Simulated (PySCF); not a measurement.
In(H)2(F)(SH2) (FH4InS), SMILES S.[F][InH2] (of its parts, which are bonded in the computed structure), neutral, multiplicity 1.

Geometry: B3LYP-D3(BJ)/def2-SVP. A frequency run showed that this geometry is not a minimum. The def2 effective core potentials stand for the cores of In; spin–orbit coupling is left out.

The numbers are results of M06-2X/def2-TZVPD run with PySCF, not measurements.

Symmetry labels are those of the subgroup Cs that the program uses (full group Cs).

**Question.** List the valence orbital energies around the gap with their symmetry. (The exact figures need the calculation; the answer reports its results.)

**Answer.** 
| orbital | symmetry | energy (eV) |
|---|---|---|
| HOMO−7 | A" | -14.64 |
| HOMO−6 | A' | -13.63 |
| HOMO−5 | A' | -12.85 |
| HOMO−4 | A" | -11.77 |
| HOMO−3 | A' | -11.72 |
| HOMO−2 | A' | -11.04 |
| HOMO−1 | A' | -9.87 |
| HOMO | A" | -9.48 |
| LUMO | A' | -0.49 |
| LUMO+1 | A' | -0.14 |
| LUMO+2 | A' | 0.26 |
| LUMO+3 | A" | 0.35 |
